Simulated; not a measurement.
Reactions of CH₇GeNO (`C[NH][GeH2][OH]`).

Computed with an electronic-structure code on PBE0-D4/def2-TZVP structures; ΔE is electronic, products minus reactants. CBS: MP2 limit from def2 TZ/QZ plus the TZ coupled-cluster correction, frozen cores. This one scheme is used for every species. DFT in def2-TZVPP. Open shells (•) are unrestricted, without spin–orbit coupling. Elements past krypton have def2 core potentials. For Br, Ge, I, Te outer-core shells are correlated without core-valence functions, which leaves a few kJ/mol of doubt a bond. Scalar relativity is left out up to krypton. Each species was taken in one conformer, which may not be the lowest.

| reaction | PBE0-D4 (eV) | ωB97X-V (eV) |
| --- | --- | --- |
| `C[NH][GeH2][OH]` + `S[Si]S` → `CS[Si]S` + `[NH2][GeH2][OH]` | -0.27 | -0.22 |
| `C[NH][GeH2][OH]` → `[OH][GeH3]` + `C=N` | 1.60 | 1.55 |
| `C[NH][GeH2][OH]` + H₂Te → `[OH][GeH2][TeH]` + CH₃NH₂ | -0.62 | -0.50 |
| `C[NH][GeH2][OH]` + `[SiH3]C1N[SiH2]1` → `C[NH][GeH2][SiH3]` + `OC1N[SiH2]1` | 0.96 | 1.07 |
| `C[NH][GeH2][OH]` + HI → `[OH][GeH2][I]` + CH₃NH₂ | -0.83 | -0.74 |
| `C[NH][GeH2][OH]` → CH₃NH₂ + `[OH][GeH]` | 1.25 | 1.30 |
| `C[NH][GeH2][OH]` → `N[CH](O)[GeH3]` | 1.41 | 1.49 |
| `C[NH][GeH2][OH]` → `NC[O][GeH3]` | 0.68 | 0.68 |
| `C[NH][GeH2][OH]` → `[OH][GeH2]`• + `C[NH]`• | 3.58 | 3.75 |
| `C[NH][GeH2][OH]` + `O=C[SiH2]Br` → `[OH][GeH2][Br]` + `CN[SiH2]C=O` | -0.38 | -0.37 |

**Question.** Give the CCSD(T)/CBS values in the same order. (An estimate is asked.)

**Answer.** The calculation gave: -0.26, 1.50, -0.54, 1.15, -0.74, 1.24, 1.53, 0.78, 3.91, -0.30 eV.

Largest T1 diagnostic: 0.016, for `[OH][GeH]`.

Wall times of runs on species here (2 to 13 atoms): PBE0-D4/def2-TZVPP single point (22 runs), 0.25 to 5.5 s each on 2 to 4 threads; CCSD(T)/def2-TZVPP single point (22 runs), 0.75 s to 5.7 min each on 2 to 4 threads, plus one NVIDIA H100 GPU for one of the runs. They ran on various AMD EPYC, Arm Neoverse and Intel Xeon processors (where recorded). Some hosts and some GPUs were shared, and the program was a development build.
